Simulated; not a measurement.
Reaction (ligand exchange at the Si–F bond): `CC[SiH2]F` + HI → `CC[SiH2]I` + H–F

Isolated molecules relaxed with PBE0-D4/def2-TZVP; ΔE leaves out vibrations. CBS: MP2 limit from def2 TZ/QZ plus the TZ coupled-cluster correction, frozen cores. This one scheme is used for every species. DFT in def2-TZVPP. B3LYP here is the variant with VWN-RPA as its local correlation; programs differ in this. Elements past krypton have def2 core potentials. For I outer-core shells are correlated without core-valence functions, which leaves a few kJ/mol of doubt a bond. One conformer a species, not always the lowest.

`CC[SiH2]F`:

Z-matrix (Å, degrees):
```
C
C 1 1.527
H 1 1.092 2 111.3
H 1 1.093 2 111.5 3 120.1
H 1 1.093 2 111.4 3 -119.8
Si 2 1.859 1 114.0 3 60.3
H 2 1.097 1 110.7 3 -178.9
H 2 1.096 1 110.7 3 -61.9
F 6 1.606 2 109.3 1 -59.8
H 6 1.486 2 111.3 1 58.2
H 6 1.486 2 111.7 1 -178.5
```

HI:

```xyz
2

I     0.309    0.692    0.271
H    -0.309   -0.692   -0.271
```

`CC[SiH2]I`:

Z-matrix (Å, degrees):
```
C
C 1 1.527
H 1 1.093 2 111.6
H 1 1.093 2 111.6 3 120.3
H 1 1.093 2 111.1 3 -119.9
Si 2 1.868 1 112.2 3 -60.1
H 2 1.094 1 111.0 3 178.9
H 2 1.094 1 111.0 3 60.9
I 6 2.449 2 110.3 1 -179.9
H 6 1.485 2 111.4 1 -61.0
H 6 1.485 2 111.4 1 61.2
```

H–F:

```xyz
2

F    -0.218   -0.282   -0.291
H     0.218    0.282    0.291
```

```tsv
level	ΔE (kcal/mol)	difference from CCSD(T)/CBS
B3LYP-D4	12.2	2.8
ωB97X-V	11.9	2.5
ωB97M-V	11.7	2.3
r2SCAN	11.6	2.2
PBE0	9.4	0.0
B3LYP	14.1	4.7
CCSD/def2-TZVPP	12.3	2.9
HF/def2-QZVPP	15.9	6.5
SCS-MP2/def2-QZVPP	10.5	1.1
MP2/CBS(def2)	6.9	-2.5
CCSD(T)/CBS	9.4	0
```

Largest T1 diagnostic among the species: 0.010.

In def2-TZVPP, CCSD(T) changes the Hartree–Fock value by −4.1 kcal/mol (the triples alone add −0.9 kcal/mol) and MP2 changes it by −6.5 kcal/mol. The D4 term adds −1.9 kcal/mol with B3LYP and −1.1 kcal/mol with PBE0; it sums over pairs of atoms, weighted by their polarisabilities, and B3LYP, whose exchange is more repulsive, gets the larger term.

CCSD(T)/CBS has its own doubt, a few kJ/mol and more with outer-core shells, so smaller differences from it don't rank the levels.

Wall times of runs on species here (2 to 11 atoms): B97M-V/def2-TZVPP single point (3 runs), 0.45 to 8.5 s each on 2 threads; B3LYP-D4/def2-TZVPP single point (4 runs), 0.25 to 6 s each on 2 to 4 threads; wB97X-V/def2-TZVPP single point (4 runs), 0.4 to 10 s each on 2 to 4 threads; MP2/def2-QZVPP single point, 27 s on 4 threads. They ran on AMD EPYC 7R13 or Arm Neoverse V1 (where recorded). Some hosts were shared with other jobs. The program was a development build.
